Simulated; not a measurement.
The first iterations of a band of BClFH2N + H2 (8 atoms, charge 0, multiplicity 1).

These are results of RKS PBE-D4/def2-SVP, not measurements.

| Quantity | Value |
| --- | --- |
| movable images | 5 |
| climbing image | yes |
| spring | 5.0 eV/Å² |
| optimiser | quadratic models (default) |
| start path | through a guess of the saddle point |
| force threshold | 0.05 eV/Å |
| iteration limit | 60 |
| end points | relaxed |

First end point:

```xyz
8
Properties=species:S:1:pos:R:3
B -0.052 0.690 0.177
N -0.003 0.247 1.507
H -0.847 0.026 2.036
H 0.869 0.143 2.023
Cl 1.437 1.084 -0.711
F -1.228 0.822 -0.452
H 0.501 -3.142 1.220
H 0.362 -2.385 1.201
```

Last end point:

```xyz
8
Properties=species:S:1:pos:R:3
B -0.045 -0.380 0.062
N 0.166 -0.340 1.707
H -0.705 -0.574 2.208
H 0.469 0.607 1.987
Cl 1.602 0.226 -0.564
F -1.081 0.503 -0.172
H -0.269 -1.554 -0.220
H 0.902 -1.002 1.992
```

| iteration | highest image above the first end (eV) | largest band force component (eV/Å) |
| --- | --- | --- |
| 1 | 3.583 | 7.203 |
| 2 | 2.463 | 2.846 |
| 3 | 2.284 | 10.401 |
| 4 | 1.879 | 2.687 |
| 5 | 1.025 | 1.284 |

Q: Does the band converge within its limit, and where does its top end?

A: It converged. It ended after 17 iterations with the highest image 1.557 eV above the first end. Neighbouring images differ by up to 1.4 eV, so the band resolves the path poorly. A vibrational analysis at the climbing image gives one clearly imaginary mode, 1250i cm⁻¹: a first-order saddle point. The orbitals stay closed-shell, which can raise the energy where a bond breaks towards radicals; this wasn't checked here.

Run time: 2.7 min on 1 thread of Arm Neoverse V2, on a shared host, peak memory 0.1 GiB.
